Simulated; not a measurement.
Species: Pa+. Configuration: [Xe] 4f14 5d10 5f2 6p6 7s2 7p2 (not the ground configuration).

All-electron calculation, Dirac Kohn-Sham, exchange-only PBE, spin-unpolarised, spherical densities, finite nucleus; open shells are shared between the two j in proportion to 2j + 1; Fermi nuclear charge, rms radius 5.6995 fm. Program: a radial shooting solver on a logarithmic mesh with Libxc functionals.

Energy parts (eV):
part                   energy
total              -742242.06
kinetic             902702.06
electron-nucleus  -1908085.61
Hartree             275723.81
exchange            -12582.32

Orbitals (lengths in bohr, moments of r in powers of bohr; <r^-3> diverges for s and p1/2):
| orbital | occ. | eigenvalue (eV) | <r^4> | <r^-3> | <r^2> | small-component weight |
|---|---|---|---|---|---|---|
| 1s1/2 | 2 | -112651.3 | 2.080e-07 | - | 0.0002703 | 1.24e-01 |
| 2s1/2 | 2 | -20969.74 | 0.00002838 | - | 0.003988 | 2.92e-02 |
| 2p1/2 | 2 | -20233.63 | 0.00001625 | - | 0.002751 | 2.93e-02 |
| 2p3/2 | 4 | -16608.46 | 0.00003016 | 33960 | 0.003918 | 2.49e-02 |
| 3s1/2 | 2 | -5287.535 | 0.001010 | - | 0.02579 | 1.00e-02 |
| 3p1/2 | 2 | -4948.569 | 0.0008571 | - | 0.02317 | 9.97e-03 |
| 3p3/2 | 4 | -4115.822 | 0.001345 | 8382 | 0.02931 | 8.66e-03 |
| 3d3/2 | 4 | -3569.496 | 0.0008545 | 1490 | 0.02203 | 8.56e-03 |
| 3d5/2 | 6 | -3399.490 | 0.0009729 | 1154 | 0.02367 | 8.23e-03 |
| 4s1/2 | 2 | -1351.362 | 0.02065 | - | 0.1200 | 3.61e-03 |
| 4p1/2 | 2 | -1198.332 | 0.02107 | - | 0.1198 | 3.51e-03 |
| 4p3/2 | 4 | -982.4566 | 0.03183 | 2196 | 0.1476 | 3.01e-03 |
| 4d3/2 | 4 | -736.1000 | 0.03370 | 364.9 | 0.1476 | 2.80e-03 |
| 4d5/2 | 6 | -696.2620 | 0.03781 | 275.1 | 0.1566 | 2.68e-03 |
| 4f5/2 | 6 | -372.7816 | 0.04146 | 67.26 | 0.1518 | 2.34e-03 |
| 4f7/2 | 8 | -362.5119 | 0.04385 | 63.04 | 0.1563 | 2.29e-03 |
| 5s1/2 | 2 | -312.4610 | 0.3812 | - | 0.5211 | 1.14e-03 |
| 5p1/2 | 2 | -253.4841 | 0.4609 | - | 0.5680 | 1.05e-03 |
| 5p3/2 | 4 | -203.1535 | 0.7008 | 510.1 | 0.7002 | 8.83e-04 |
| 5d3/2 | 4 | -116.3698 | 1.206 | 69.61 | 0.8946 | 6.96e-04 |
| 5d5/2 | 6 | -108.9001 | 1.364 | 51.83 | 0.9512 | 6.60e-04 |
| 6s1/2 | 0 | -62.4511 | 8.292 | - | 2.425 | 2.94e-04 |
| 6p1/2 | 2 | -44.7270 | 12.64 | - | 2.961 | 2.42e-04 |
| 6p3/2 | 4 | -35.4356 | 19.98 | 92.72 | 3.717 | 1.96e-04 |
| 5f5/2 | 0.857143 | -19.8143 | 9.532 | 5.944 | 2.242 | 3.10e-04 |
| 5f7/2 | 1.14286 | -18.9523 | 10.35 | 5.481 | 2.333 | 2.99e-04 |
| 6d3/2 | 0 | -14.1216 | 73.89 | 8.517 | 6.867 | 1.09e-04 |
| 6d5/2 | 0 | -13.2178 | 85.38 | 6.259 | 7.375 | 1.02e-04 |
| 7s1/2 | 2 | -12.5729 | 229.4 | - | 12.67 | 6.23e-05 |
| 7p1/2 | 0.666667 | -8.3807 | 466.1 | - | 17.82 | 4.44e-05 |
| 7p3/2 | 1.33333 | -6.9635 | 747.0 | 14.08 | 22.57 | 3.55e-05 |

The highest occupied level is 7p3/2 at -6.964 eV. The configuration is held as typed, so some empty levels lie below it. The electron density at the nucleus is 5.721e+06 e/bohr^3. The density falls to 0.001 e/bohr^3 at r = 5.60 bohr. Summed over all electrons, <r^2> = 112.2 bohr^2, which gives a Langevin (diamagnetic) susceptibility term of -88.9 x 10^-6 cm^3/mol.

Run time: the run behind this needed 0.23 s of wall time on one thread (processor not recorded).
